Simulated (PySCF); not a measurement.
Two-component Hartree-Fock for Lr⁷⁸⁺ (lawrencium, charge +78)

Start: [Ar] 3d7; 3d3/2 filled at m_j = -3/2, -1/2, +1/2, +3/2; 3d5/2 filled at m_j = +1/2, +3/2, +5/2. Calculated with PySCF 2.14 in an uncontracted even-tempered set (15 s from 31 bohr⁻², ratio 2.8; 13 p from 41 bohr⁻², ratio 2.8; 8 d from 41 bohr⁻², ratio 2.8; 3 f from 140 bohr⁻², ratio 3): generalised Hartree-Fock with the X2C-1e Hamiltonian and a Gaussian nucleus; one run each with spin-orbit coupling (SO) switched off, then screened by Boettger's factors.

| spinor shell | electrons | ε, spin-free (eV) | ε, screened SO (eV) | weight of nominal j (screened SO) | rms radius, screened SO (bohr) |
| --- | --- | --- | --- | --- | --- |
| 1s1/2 | 2 | -160282.1 | -160112.2 | 1.000 | 0.0127 |
| 2s1/2 | 2 | -36384.9 | -36327.4 | 1.000 | 0.0515 |
| 2p1/2 | 2 | -30191.6 | -35397.7 | 1.000 | 0.0426 |
| 3s1/2 | 2 | -13579.7 | -13562.5 | 1.000 | 0.129 |
| 3p1/2 | 2 | -11835.2 | -13175.7 | 1.000 | 0.122 |
| 3p3/2 | 4 | -11835.2 | -11384.2 | 1.000 | 0.142 |
| 3d3/2 | 4 | -10674.5 | -10868.2 | 0.999 | 0.120 |
| 3d5/2 | 3 | -10674.5 | -10532.5 | 1.000 | 0.125 |

(1) Where does 2p3/2 lie, and what is the 2p spin-orbit splitting (screened SO)?

```tsv
quantity	spin-free	screened SO
E (hartree)	-30761.00137	-30957.88495
M_J	9/2	9/2
⟨J²⟩	24.750	24.750
⟨L²⟩	12.000	16.951
⟨S²⟩	3.750	2.579
```

Each row is a mean over spinors that exchange with the open shell spreads, by up to 59.112 eV (3p3/2).

Breit and QED terms are absent; they matter most for the inner s and p1/2 levels.

Densities and radii are taken from the X2C orbitals without a picture-change correction, which distorts them close to the nucleus.

Without spin-orbit coupling the j labels of p, d and f shells carry no meaning; the spin-free column gives the mean over the occupied spinors of each nl shell.

Answers

(1) At -28511.2 eV, 6886.4 eV above 2p1/2.

Of two timed runs behind this, the shorter needed 6.9 s of wall time and the longer 14 s, on one thread of Arm Neoverse V1. The hosts were shared, so the times are rough. Work shared with other runs, such as the integrals, isn't counted.
